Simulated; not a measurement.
Consider the formal exchange of groups at the Si–C bond: `FC1=C([SiH3])N1` + `FB(F)F` → `FB(F)[SiH3]` + `FC1=C(F)N1`.

Calculated with an electronic-structure code (gas phase, PBE0-D4/def2-TZVP geometries, no zero-point term in ΔE). CCSD(T)/CBS adds triple-zeta CCSD(T) − MP2 to the extrapolated MP2 energy (def2 sets, frozen cores). This one scheme is used for every species. DFT in def2-TZVPP.

`FC1=C([SiH3])N1`:

```xyz
9

F    -2.597   -0.869    0.638
C    -1.414   -0.735    0.125
C    -0.292   -0.121    0.131
Si    1.079    1.077    0.158
N    -0.767   -1.331   -0.938
H     0.782    2.074    1.216
H     2.350    0.376    0.466
H     1.197    1.739   -1.165
H    -0.339   -2.210   -0.631
```

`FB(F)F`:

Z-matrix (Å, degrees):
```
B
F 1 1.311
F 1 1.311 2 120.0
F 1 1.311 2 120.0 3 -180.0
```

`FB(F)[SiH3]`:

Z-matrix (Å, degrees):
```
Si
B 1 2.035
H 1 1.484 2 111.0
H 1 1.488 2 108.5 3 -120.0
H 1 1.486 2 109.7 3 121.5
F 2 1.320 1 121.2 3 -168.2
F 2 1.319 1 122.6 3 12.6
```

`FC1=C(F)N1`:

Cartesian coordinates in Å:
```
F 0.601 0.373 1.890
C 0.212 0.071 0.697
C 0.013 -0.662 -0.312
F 0.029 -1.742 -1.018
N 0.053 0.805 -0.596
H -0.909 1.154 -0.661
```

CCSD(T)/CBS gives +3.42 eV.

**Question.** Another level gave +3.24 eV. Which?
A. BLYP-D4/def2-TZVPP
B. r2SCAN0-D4/def2-TZVPP
C. revPBE-D4/def2-TZVPP
D. ωB97X-V/def2-TZVPP

**Answer.** A. BLYP-D4 3.24, ωB97X-V 3.19, r2SCAN0-D4 3.42, revPBE-D4 3.10 eV.

Largest T1 diagnostic among the species: 0.014.

Leaving LDA and LC-ωPBE aside and taking each functional with its dispersion term where it has one, the values, not all of them listed here, spread over 0.38 eV, from PBE-D4 to BHLYP-D4. From r2SCAN to r2SCAN0 (25 % exact exchange), in def2-TZVPP and without D4, ΔE moves by +0.04 eV.

CCSD(T)/CBS has its own doubt, a few kJ/mol and more with outer-core shells, so smaller differences from it don't rank the levels.

Wall times of runs on species here (4 to 9 atoms): revPBE-D4/def2-TZVPP single point (4 runs), 0.35 to 2.8 s each; PBE-D4/def2-TZVPP single point (4 runs), 0.45 to 3.5 s each; PBE0-D4/def2-TZVPP single point (4 runs), 0.35 to 3.7 s each; r2SCAN0-D4/def2-TZVPP single point (4 runs), 0.55 to 6.5 s each; PBE0-D4/def2-TZVP relaxation (4 runs), 2.3 to 69 s each; PBE0-D4/def2-TZVP vibrational analysis (4 runs), 5.5 s to 3 min each. They ran on 2 to 4 threads of various Arm Neoverse and Intel Xeon processors. The hosts were shared, and the program was a development build.
